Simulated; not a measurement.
The zinc ion Zn19+, configuration [Ne] 3s1.

Method: Dirac Kohn-Sham, PBE, spin-unpolarised, spherical densities, point nucleus; computed with a radial shooting solver on a logarithmic mesh with Libxc functionals.

Energy parts (hartree):
part                       energy
total                 -1595.78579
kinetic                1628.99630
electron-nucleus      -3479.60497
Hartree                 303.99672
exchange-correlation    -49.17384

Orbitals (lengths in bohr, moments of r in powers of bohr; r(max) is where P^2 peaks):
orbital	occ.	eigenvalue (hartree)	r(max)	small-component weight
1s1/2	2	-378.2796	0.03290	1.17e-02
2s1/2	2	-69.45722	0.1880	2.31e-03
2p1/2	2	-64.65249	0.1488	2.29e-03
2p3/2	4	-63.74423	0.1515	2.25e-03
3s1/2	1	-26.40659	0.5236	8.05e-04

The highest occupied level is 3s1/2 at -718.56 eV. For comparison, the ionisation energy in NIST's Atomic Spectra Database is 737.37 eV (semi-empirical). In exact Kohn-Sham theory the highest level is minus the ionisation energy, but local and semilocal functionals leave it too shallow, through self-interaction and a potential that decays too fast; potentials with the right tail come closer.

Beside tabulated values, note that spin-unpolarised runs miss the spin-polarisation part of the exchange energy of open shells.

Timing: the run behind this took 0.07 s (wall time) on one thread (processor not recorded).
